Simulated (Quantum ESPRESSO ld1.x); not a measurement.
Results of a calculation; reference values are marked as such.
Species: At8+. Configuration: [Xe] 4f14 5d9. Code: ld1.x of Quantum ESPRESSO 7.5. Model: Dirac Kohn-Sham, LDA (Slater exchange, VWN5 correlation), spin-unpolarised, spherical densities, point nucleus; open shells fill j = l - 1/2 first.

Radial electron density D(r) = 4 pi r^2 rho(r):

| r (bohr) | D(r) (e/bohr) |
|---|---|
| 0.001423 | 24.79 |
| 0.001899 | 35.90 |
| 0.002553 | 51.07 |
| 0.003405 | 69.37 |
| 0.004577 | 90.42 |
| 0.006105 | 109.9 |
| 0.008208 | 123.6 |
| 0.01095 | 126.4 |
| 0.01472 | 119.0 |
| 0.01963 | 111.9 |
| 0.02639 | 120.3 |
| 0.03548 | 146.0 |
| 0.04733 | 161.1 |
| 0.06363 | 144.2 |
| 0.08487 | 128.4 |
| 0.1141 | 147.3 |
| 0.1522 | 144.1 |
| 0.2046 | 98.00 |
| 0.2729 | 95.38 |
| 0.3669 | 101.4 |
| 0.4894 | 60.63 |
| 0.6579 | 32.88 |
| 0.8775 | 26.21 |
| 1.18 | 13.91 |
| 1.586 | 3.626 |
| 2.116 | 0.4243 |
| 2.844 | 0.01473 |
| 3.794 | 0.0001215 |

D(r) has 4 maxima, at r = 0.0102, 0.0470, 0.131, 0.333 bohr, and minima at 0.0203, 0.0835, 0.236 bohr, inside which lie 2.05, 10.99, 30.09 electrons.

Run time: the run behind this took 2 s of wall time on one thread (processor not recorded).
